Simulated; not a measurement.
Question: Es21+, 78 electrons, occupied as [Xe] 4f14 5d10. Calculated with a radial shooting solver on a logarithmic mesh with Libxc functionals: scalar-relativistic Kohn-Sham, LDA (Slater exchange, Perdew-Wang correlation), spin-polarised, spherical densities, point nucleus. Some entries of the table are withheld. Estimate them.

| orbital | occ. | eigenvalue (eV) | <1/r> (bohr^-1) |
|---|---|---|---|
| 1s | 2 | -139751.3 | 141.8 |
| 2s | 2 | -27278.06 | 33.42 |
| 2p | 6 | -22073.37 | 26.55 |
| 3s | 2 | -7398.957 | 12.21 |
| 3p | 6 | -5980.265 | (1) |
| 3d | 10 | -4896.729 | 9.474 |
| 4s | 2 | -2305.210 | 5.359 |
| 4p | 6 | -1842.494 | 4.604 |
| 4d | 10 | -1429.506 | (2) |
| 4f | 14 | -1010.496 | (3) |
| 5s | 2 | -872.5153 | (4) |
| 5p | 6 | -717.9804 | 2.184 |
| 5d | 10 | -567.8996 | 1.910 |

Answer: 
(1) 3p <1/r> (bohr^-1): 10.31
(2) 4d <1/r> (bohr^-1): 4.160
(3) 4f <1/r> (bohr^-1): 3.830
(4) 5s <1/r> (bohr^-1): 2.529

Time and hardware: the run behind this took 0.38 s of wall time on one thread (processor not recorded).
